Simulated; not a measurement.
The cluster Hg3O2. Charge 0, multiplicity 1. Geometry PBE-D4/def2-SVP, basis def2-TZVP.

```xyz
5

Hg    3.0915   -0.7905    1.5273
Hg    0.0322   -0.1916   -0.4790
Hg   -3.2082    1.4777    0.1967
O    -1.7547    0.3991   -1.0020
O     1.8392   -0.8947   -0.2429
```

```tsv
run	HOMO (eV)	LUMO (eV)
A	-6.71	-4.49
B	-5.73	-5.12
C	-6.06	-5.03
D	-6.02	-4.86
E	-5.79	-5.29
F	-5.70	-5.22
```

In the def2 sets Hg takes a core potential; there is no spin–orbit coupling. B3LYP takes the VWN-RPA correlation. HSE06 is defined as in plane-wave codes, on full-range PBE exchange. Another isomer (singlet) lies 0.92 eV lower at PBE0-D4/def2-TZVP; other spin states weren't run for this one.

Problem. The runs used B3LYP, CAM-B3LYP, HSE06, PBE, PBE0, r2SCAN. Estimate which is which.

Solution. A CAM-B3LYP (range-separated); B HSE06 (range-separated); C B3LYP (20 % exact exchange); D PBE0 (25 % exact exchange); E r2SCAN (0 % exact exchange); F PBE (0 % exact exchange). Exact exchange lowers occupied and raises empty levels; among semilocal functionals meta-GGAs tend to open the gap a little, and such runs are hard to tell apart. The gap grows from 0.48 eV (PBE) to 2.22 eV (CAM-B3LYP). The restricted singlet is unstable towards broken spin symmetry in Hartree–Fock (as tested in another run); at CAM-B3LYP-D4/def2-TZVP, HSE06-D4/def2-TZVP, B3LYP-D4/def2-TZVP, PBE0-D4/def2-TZVP and others this wasn't settled.

Timing: 6 timed runs behind this (inputs of 5 atoms) took 7.5 to 12 s of wall time each (median 9.3 s), on 4 threads of Intel Xeon at 2.5 GHz. Among them: PBE-D4/def2-TZVP single point, 7.5 s; PBE0-D4/def2-TZVP single point, 9.5 s; B3LYP-D4/def2-TZVP single point, 11 s; CAM-B3LYP-D4/def2-TZVP single point, 12 s. This isn't a like-for-like benchmark. The hosts were shared, and the program was a development build.
